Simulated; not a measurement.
Reactions of H₄InN (`[NH2][InH2]`).

Computed with an electronic-structure code on PBE0-D4/def2-TZVP structures; ΔE is electronic, products minus reactants. CCSD(T)/CBS is the MP2 limit (def2-TZVPP, def2-QZVPP) plus CCSD(T) − MP2 in def2-TZVPP, frozen cores. This one scheme is used for every species. def2 core potentials past Kr. For As, In outer-core shells are correlated without core-valence functions, which leaves a few kJ/mol of doubt a bond. Scalar relativity is left out up to krypton. One conformer a species, not always the lowest.

```
                                              reaction  CCSD(T)/CBS(def2) (eV)
       `[NH2][InH2]` + `[AsH3]` → `[AsH2][InH2]` + NH₃                       ?
  `[NH2][InH2]` + `NBOCN` → `N[CH2][InH][NH2]` + `NBO`                   -0.33
           `[NH2][InH2]` + `C#C` → `C#[C][InH2]` + NH₃                   -0.11
`[NH2][InH2]` + `BOC(C)C` → `CC(C)[O][InH][NH2]` + BH₃                    1.26
         `[NH2][InH2]` + `CNC` → `C[N](C)[InH2]` + NH₃                   -0.05
```

(1) Fill in the missing values. (An estimate is asked.)

Largest T1 diagnostic: 0.017, for `C[N](C)[InH2]`.

Results:

(1) The program gave: `[NH2][InH2]` + `[AsH3]` → `[AsH2][InH2]` + NH₃: -0.56 eV.

Wall-clock times of runs on species here: PBE0-D4/def2-TZVP vibrational analysis (13 runs), 3.5 s to 2.8 min each. They ran on 2 to 4 threads of AMD EPYC 7R13 or Arm Neoverse V1 (where recorded), plus one NVIDIA H100 GPU for one of the runs. Some shared hosts and GPUs; development build.
